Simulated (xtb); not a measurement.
xtb input (GFN2-xTB):

```bash
xtb mol.xyz --gfn 2 --ohess tight --chrg -1 --uhf 0
```
mol.xyz:
```
6

Si     0.03343596     0.02033109    -0.03803550
H     -0.01679603    -0.02495557     1.59755912
H      0.01730034    -0.00047788    -1.58122184
H      1.55649343     0.00600243     0.03115823
H     -0.79035620     1.34252721     0.03727920
H     -0.74391337    -1.28960076    -0.02635435
```

Output:

```
           -------------------------------------------------
          |                Calculation Setup                |
           -------------------------------------------------

           -------------------------------------------------
          |                 G F N 2 - x T B                 |
           -------------------------------------------------

        Reference                      10.1021/acs.jctc.8b01176
      * Hamiltonian:
        H0-scaling (s, p, d)           1.850000    2.230000    2.230000
        zeta-weighting                 0.500000
      * Dispersion:
        s8                             2.700000
        a1                             0.520000
        a2                             5.000000
        s9                             5.000000
      * Repulsion:
        kExp                           1.500000    1.000000
        rExp                           1.000000
      * Coulomb:
        alpha                          2.000000
        third order                    shell-resolved
        anisotropic                    true
        a3                             3.000000
        a5                             4.000000
        cn-shift                       1.200000
        cn-exp                         4.000000
        max-rad                        5.000000

          ...................................................
          :                      SETUP                      :
          :.................................................:
          :  # basis functions                  15          :
          :  # atomic orbitals                  14          :
          :  # shells                            8          :
          :  # electrons                        10          :
          :  max. iterations                   250          :
          :  Hamiltonian                  GFN2-xTB          :
          :  restarted?                      false          :
          :  GBSA solvation                  false          :
          :  PC potential                    false          :
          :  electronic temp.          300.0000000     K    :
          :  accuracy                    1.0000000          :
          :  -> integral cutoff          0.2500000E+02      :
          :  -> integral neglect         0.1000000E-07      :
          :  -> SCF convergence          0.1000000E-05 Eh   :
          :  -> wf. convergence          0.1000000E-03 e    :
          :  Broyden damping             0.4000000          :
          :  net charge                         -1          :
          :  unpaired electrons                  0          :
          ...................................................

 iter      E             dE          RMSdq      gap      omega  full diag
   1     -4.2487576 -0.424876E+01  0.841E+00    7.58       0.0  T
   2     -4.4396231 -0.190865E+00  0.651E+00    5.55       1.0  T
   3     -4.4409575 -0.133440E-02  0.469E+00    5.67       1.0  T
   4     -4.4399380  0.101947E-02  0.131E+00    5.52       1.0  T
   5     -4.4389730  0.965001E-03  0.856E-01    5.98       1.0  T
   6     -4.4415367 -0.256365E-02  0.417E-01    5.87       1.0  T
[...]
 q only:        1.588      -0.001       1.586       0.052       0.066      -3.174
  q+dip:        1.539      -0.000       1.537       0.050       0.065      -3.076
   full:        2.397      -0.001       2.394       0.079       0.101      -4.791

           -------------------------------------------------
          |                Geometry Summary                 |
           -------------------------------------------------

      molecular mass/u    :       33.1252025
   center of mass at/Å    :        0.0093710       0.0086911       0.0031374
  moments of inertia/u·Å² :        0.6723438E+01   0.8799594E+01   0.8801473E+01
rotational constants/cm⁻¹ :        0.2507293E+01   0.1915728E+01   0.1915319E+01

 * 3 selected distances

     #   Z          #   Z                                           value/Å
     1  14 Si       4   1 H                                       1.4910563 (min)
     1  14 Si       5   1 H                                       1.4912893 (max)
     1  14 Si       6   1 H                                       1.4910659

 * 1 distinct bonds (by element types)

   Z      Z             #   av. dist./Å        max./Å        min./Å
   1 H   14 Si          3     1.4911372     1.4912893     1.4910563

           -------------------------------------------------
          |               Frequency Printout                |
           -------------------------------------------------
 projected vibrational frequencies (cm⁻¹)
eigval :       -0.00    -0.00    -0.00    -0.00     0.00     0.00
eigval :      472.99   473.08   724.48   924.21   924.27  1035.32
eigval :     1172.07  1187.06  1187.42  1874.41  1894.91  1896.31
 reduced masses (amu)
   1:  3.23   2:  4.90   3:  2.76   4: 19.56   5: 21.20   6: 23.27   7:  1.24   8:  1.24
   9:  5.08  10:  3.75  11:  3.75  12:  1.01  13:  1.06  14:  1.01  15:  1.01  16:  1.01
  17:  2.15  18:  2.16
 IR intensities (km·mol⁻¹)
   1:  2.80   2:  4.97   3:  2.23   4: 23.78   5: 25.87   6: 28.59   7: 36.04   8: 35.89
   9:******  10:731.54  11:731.27  12:  0.06  13:166.29  14:  0.03  15:  0.04  16:  1.60
  17:986.55  18:988.02
 Raman intensities (Ä⁴*amu⁻¹)
   1:  0.00   2:  0.00   3:  0.00   4:  0.00   5:  0.00   6:  0.00   7:  0.00   8:  0.00
   9:  0.00  10:  0.00  11:  0.00  12:  0.00  13:  0.00  14:  0.00  15:  0.00  16:  0.00
  17:  0.00  18:  0.00
 output can be read by thermo (or use thermo option).
 writing <g98.out> molden fake output.
 recommended (thermochemical) frequency scaling factor: 1.0
           -------------------------------------------------
          |             Thermodynamic Functions             |
           -------------------------------------------------

d3h symmetry found (for desy threshold:  0.10E+00) used in thermo

          ...................................................
          :                      SETUP                      :
          :.................................................:
          :  # frequencies                          12      :
          :  # imaginary freq.                       0      :
Note: The following floating-point exceptions are signalling: IEEE_DENORMAL
normal termination of xtb
          :  linear?                             false      :
          :  only rotor calc.                    false      :
          :  symmetry                              d3h      :
          :  rotational number                       6      :
          :  scaling factor                  1.0000000      :
          :  rotor cutoff                   50.0000000 cm⁻¹ :
          :  imag. cutoff                  -20.0000000 cm⁻¹ :
          :.................................................:

    mode    ω/cm⁻¹     T·S(HO)/kcal·mol⁻¹    T·S(FR)/kcal·mol⁻¹   T·S(vib)
   ------------------------------------------------------------------------
   ------------------------------------------------------------------------

   temp. (K)  partition function   enthalpy   heat capacity  entropy
                                   cal/mol     cal/K/mol   cal/K/mol   J/K/mol
 298.15  VIB   1.33                  489.688      5.384      2.212
         ROT   291.                  888.752      2.981     14.252
         INT   387.                 1378.440      8.365     16.464
         TR   0.184E+27             1481.254      4.968     36.408
         TOT                        2859.6943    13.3327    52.8718   221.2156

       T/K    H(0)-H(T)+PV         H(T)/Eh          T*S/Eh         G(T)/Eh
   ------------------------------------------------------------------------
    298.15    0.455721E-02    0.359197E-01    0.251211E-01    0.107986E-01
   ------------------------------------------------------------------------

         :::::::::::::::::::::::::::::::::::::::::::::::::::::
         ::                  THERMODYNAMIC                  ::
         :::::::::::::::::::::::::::::::::::::::::::::::::::::
         :: total free energy          -4.411245913420 Eh   ::
         ::.................................................::
         :: total energy               -4.422044524609 Eh   ::
         :: zero point energy           0.031362496429 Eh   ::
         :: G(RRHO) w/o ZPVE           -0.020563885240 Eh   ::
         :: G(RRHO) contrib.            0.010798611189 Eh   ::
         :::::::::::::::::::::::::::::::::::::::::::::::::::::

optimized geometry written to: xtbopt.xyz

           -------------------------------------------------
          | TOTAL ENERGY               -4.422044524609 Eh   |
          | TOTAL ENTHALPY             -4.386124815178 Eh   |
          | TOTAL FREE ENERGY          -4.411245913420 Eh   |
          | GRADIENT NORM               0.000181296707 Eh/α |
          | HOMO-LUMO GAP               6.104001398338 eV   |
           -------------------------------------------------

------------------------------------------------------------------------
------------------------------------------------------------------------
 total:
 SCF:
 ANC optimizer:
 analytical hessian:
```
